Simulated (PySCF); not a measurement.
[Hf(N(CH3)2)2(H)2], neutral singlet in the gas phase. 

Z-matrix (Å, degrees):
```
Hf
N 1 2.0223
C 2 1.4435 1 134.33
H 3 1.1014 2 110.50 1 -0.80
H 3 1.1089 4 107.93 2 -122.45
H 3 1.1090 4 107.69 5 -115.28
C 2 1.4518 3 113.71 4 -179.27
H 7 1.1080 2 112.11 3 59.98
H 7 1.1082 8 108.00 2 124.20
H 7 1.1095 8 107.01 9 114.22
N 1 2.0274 2 108.03 3 7.36
C 11 1.4459 1 127.41 2 110.47
H 12 1.1044 11 110.64 1 0.96
H 12 1.1086 13 107.33 11 -122.47
H 12 1.1090 13 107.45 14 -115.18
C 11 1.4481 12 114.39 13 178.60
H 16 1.1071 11 110.49 12 -179.31
H 16 1.1083 17 106.75 11 122.28
H 16 1.1096 17 107.52 18 115.19
H 1 1.8747 2 102.93 3 -107.79
H 1 1.8838 20 112.03 17 -160.79
```
Charge 0, spin multiplicity 1.

All levels are single points at this geometry (r2SCAN-D4/def2-SVP); Pople sets use spherical d functions. Orbital energies aren't observables, and empty levels follow the basis.

PBE/6-31G* (LANL2DZ on Hf) in PySCF gives gap (eV) = 3.65.

Problem. Estimate the gap (eV) from each of these levels: B3LYP-D3(BJ)/def2-TZVP in PySCF; TPSSh-D3(BJ)/def2-TZVP in PySCF; B3LYP/6-311+G** (LANL2DZ on Hf) in PySCF; SVWN5/6-31G* (LANL2DZ on Hf) in PySCF; HF/6-31G* (LANL2DZ on Hf) in PySCF.

Solution. 
```csv
level,gap (eV)
B3LYP-D3(BJ)/def2-TZVP in PySCF,5.42
TPSSh-D3(BJ)/def2-TZVP in PySCF,4.89
B3LYP/6-311+G** (LANL2DZ on Hf) in PySCF,5.27
SVWN5/6-31G* (LANL2DZ on Hf) in PySCF,3.53
HF/6-31G* (LANL2DZ on Hf) in PySCF,11.24
```
